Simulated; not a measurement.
A set of 12 reactions (group exchange), with CCSD(T)/CBS values in kJ/mol:

```tsv
reaction	ΔE
`[NH2][GeH2][CH2]O` + `OBO` → `[NH2][GeH2][B](O)O` + CH₃OH	4.8
`[GeH3][GeH2][SiH2][GeH2][GeH3]` + `C=S` → `S=[CH][GeH3]` + `[GeH3][SiH2][GeH2][GeH3]`	53.8
`C[Si](S)(Cl)Cl` + `NC[SiH3]` → `C[Si]([SiH3])(Cl)Cl` + `NCS`	96.3
`C=[C](C)[AlH][CH3]` + `F[SiH2]S[SiH3]` → `[CH3][AlH][SiH2]S[SiH3]` + `C=C(C)F`	178.2
`C#CN[AsH][SiH3]` + `CC=O` → `[SiH3][AsH2]` + `C#CNC(C)=O`	-64.0
`NC(F)([SiH3])[SiH3]` + CH₄ → `CC(F)([SiH3])[SiH3]` + NH₃	-3.3
`OP[SiH2][SiH3]` + `[SiH3][SeH]` → `OP[SiH2][SeH]` + `[SiH3][SiH3]`	-1.6
`C#CCS` + `[SiH3][GaH2]` → `C#C[SiH2][GaH2]` + CH₃SH	-65.2
`CCCCCCCCCCS` + `C=COC` → `C=COCCCC` + `CCCCCCCS`	-12.6
`OP[SiH2][SiH3]` + `CC[SiH3]` → `CC[SiH2]PO` + `[SiH3][SiH3]`	-1.4
`[CH3][Al]([Cl])[O][SiH3]` + `C[SiH3]` → `C[SiH2][Al]([CH3])[Cl]` + `O[SiH3]`	166.3
`[CH3][AlH][NH][AlH2]` + `COCCO` → `CO[CH2][AlH][CH3]` + `OC[NH][AlH2]`	157.4
```

Isolated molecules relaxed with PBE0-D4/def2-TZVP; ΔE leaves out vibrations. CCSD(T)/CBS is the MP2 limit (def2-TZVPP, def2-QZVPP) plus CCSD(T) − MP2 in def2-TZVPP, frozen cores. This one scheme is used for every species. DFT in def2-TZVPP. B3LYP here is the variant with VWN-RPA as its local correlation; programs differ in this. For As, Ga, Ge, Se outer-core shells are correlated without core-valence functions, which leaves a few kJ/mol of doubt a bond. Scalar relativity is left out up to krypton. One conformer a species, not always the lowest. Close contacts that the SMILES don't draw, and that count in the energies: H···Al 1.98 Å in `[CH3][AlH][SiH2]S[SiH3]`.

Task: Give the mean, mean absolute and largest difference (level minus CCSD(T)/CBS, kJ/mol) for: PBE-D4, r2SCAN-D4, B3LYP-D4, ωB97M-V, PBE, r2SCAN, B3LYP, MP2/def2-TZVPP, SCS-MP2/def2-TZVPP, CCSD/def2-TZVPP, CCSD(T)/def2-TZVPP, SCS-MP2/def2-QZVPP, HF/CBS(def2), CCSD/CBS(def2). (An estimate is asked.)

Result: Computed: 
| level | mean | mean absolute | largest |
| --- | --- | --- | --- |
| PBE-D4 | -7.3 | 10.7 | -42.0 |
| r2SCAN-D4 | -2.8 | 4.7 | -21.2 |
| B3LYP-D4 | -0.5 | 3.7 | 10.2 |
| ωB97M-V | 0.3 | 3.1 | -6.7 |
| PBE | -7.2 | 10.9 | -38.1 |
| r2SCAN | -2.8 | 4.8 | -20.2 |
| B3LYP | -0.4 | 3.8 | 12.0 |
| MP2/def2-TZVPP | 3.2 | 3.5 | 11.7 |
| SCS-MP2/def2-TZVPP | 3.2 | 3.9 | 13.1 |
| CCSD/def2-TZVPP | 0.8 | 1.3 | 4.6 |
| CCSD(T)/def2-TZVPP | 0.0 | 1.1 | -4.2 |
| SCS-MP2/def2-QZVPP | 3.4 | 4.4 | 16.9 |
| HF/CBS(def2) | 4.9 | 7.8 | 29.6 |
| CCSD/CBS(def2) | 0.8 | 1.2 | 5.3 |

The largest T1 diagnostic in the set is 0.016, for `C=S` (customary mark 0.02).

CCSD(T)/CBS is a level of theory with its own doubt, and the functionals carry their triple-zeta basis error, so these figures describe this set and don't rank the functionals.

Wall times of runs on species here (4 to 33 atoms): PBE-D4/def2-TZVPP single point (46 runs), 0.3 to 11 s each on 2 to 11 threads, plus one NVIDIA H100 GPU for 5 of the runs; B3LYP-D4/def2-TZVPP single point (46 runs), 0.4 to 18 s each on 2 to 11 threads, plus one NVIDIA H100 GPU for 5 of the runs; MP2/def2-QZVPP single point (37 runs), 4.3 to 48 s each on 2 to 11 threads, plus one NVIDIA H100 GPU for 6 of the runs; PBE0-D4/def2-TZVP vibrational analysis (32 runs), 1.7 s to 8.5 min each on 2 to 4 threads, plus one NVIDIA H100 GPU for one of the runs. They ran on various AMD EPYC, Arm Neoverse and Intel Xeon processors (where recorded). Some hosts and some GPUs were shared, and the program was a development build.
